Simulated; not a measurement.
Harmonic frequencies (cm⁻¹) at PBE0-D4/def2-TZVP from the program: 23, 96, 128, 159, 296, 330, 382, 421, 432, 499, 537, 578, 649, 666, 736, 790, 825, 884, 895, 1304, 1326, 1450, 1453, 1523, 1566, 1907, 2099, 2760, 3042, 3109, 3125, 3604, 3696.

Each molecule was computed in one conformer, which needn't be the lowest.

**Question.** Which molecule is it?
A. `B[SiH](B)O`
B. `BC[N](B)[AlH2]`
C. `CB[BH][AlH][NH2]`
D. `[CH3][Al]([OH])[SiH2]F`

**Answer.** C.

Wall-clock times of runs on species here: PBE0-D4/def2-TZVP vibrational analysis (4 runs), 74 s to 3.1 min each. They ran on 2 to 4 threads of Intel Xeon Platinum 8259CL (where recorded). Some shared hosts; development build.
